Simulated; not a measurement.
trans-[CrF2(en)2]+ (C₄H₁₆CrF₂N₄⁺). The state is a quartet with charge 1. Geometry PBE-D4/def2-SVP.

Cartesian coordinates in Å:
```
Cr -0.001 0.000 0.000
F -1.557 0.717 -0.667
F 1.556 -0.716 0.667
N 0.687 1.961 0.307
C 1.725 2.240 -0.715
C 1.256 1.660 -2.044
N 0.975 0.216 -1.848
H -0.151 2.545 0.152
H 1.046 2.159 1.251
H 1.943 3.324 -0.813
H 2.655 1.734 -0.384
H 0.305 2.139 -2.356
H 2.008 1.841 -2.841
H 1.851 -0.318 -1.729
H 0.471 -0.168 -2.659
N -0.808 -1.906 -0.359
C -1.171 -2.495 0.953
C -1.808 -1.406 1.807
N -0.856 -0.271 1.899
H -1.650 -1.716 -0.926
H -0.201 -2.547 -0.888
H -1.853 -3.366 0.852
H -0.231 -2.851 1.424
H -2.727 -1.023 1.316
H -2.093 -1.802 2.804
H -0.052 -0.511 2.501
H -1.319 0.558 2.296
```

(1) Estimate the α-spin orbital energies around the gap (eV) with PBE-D4/def2-SVP, PBE-D4/def2-TZVP, r2SCAN-D4/def2-TZVP, PBE0-D4/def2-SVP, r2SCAN0-D4/def2-TZVP.

## Answers

(1) 
```
orbital  PBE-D4/def2-SVP  PBE-D4/def2-TZVP  r2SCAN-D4/def2-TZVP  PBE0-D4/def2-SVP  r2SCAN0-D4/def2-TZVP
 HOMO−9           -11.67            -11.89               -12.35            -13.65                -13.95
 HOMO−8           -11.50            -11.84               -12.30            -13.53                -13.80
 HOMO−7           -11.46            -11.81               -12.25            -13.45                -13.76
 HOMO−6           -11.31            -11.53               -11.89            -13.07                -13.54
 HOMO−5           -10.99            -11.47               -11.82            -12.79                -13.54
 HOMO−4           -10.41            -10.75               -11.12            -12.22                -12.69
 HOMO−3           -10.38            -10.69               -11.05            -12.14                -12.64
 HOMO−2            -9.09             -9.10                -9.91            -12.12                -12.56
 HOMO−1            -7.89             -8.01                -8.77            -10.71                -11.33
   HOMO            -7.83             -7.95                -8.72            -10.66                -11.29
   LUMO            -5.60             -5.67                -5.47             -4.62                 -4.31
 LUMO+1            -4.60             -4.76                -4.52             -3.58                 -3.33
 LUMO+2            -4.02             -4.25                -3.63             -3.20                 -3.03
 LUMO+3            -3.10             -3.58                -2.88             -2.15                 -2.24
 LUMO+4            -2.82             -3.24                -2.55             -1.89                 -1.90
 LUMO+5            -2.33             -2.75                -2.05             -1.35                 -1.38
 β HOMO           -10.27            -10.61               -10.96            -12.03                -12.52
 β LUMO            -5.92             -6.00                -5.49             -4.36                 -4.01
```

Wall time of the runs with 27 atoms in the input: PBE-D4/def2-SVP single point, 6.5 s; PBE0-D4/def2-SVP single point, 11 s; PBE-D4/def2-TZVP single point, 15 s; r2SCAN-D4/def2-TZVP single point, 29 s; r2SCAN0-D4/def2-TZVP single point, 46 s. They ran on 8 threads of Arm Neoverse V2. Launch command: `dft run in.yaml --threads 8 --pin off --events-out ev --progress --plain --max-ram 19148MiB`. This isn't a like-for-like benchmark. The hosts were shared, so the times are rough. The program was a development build.
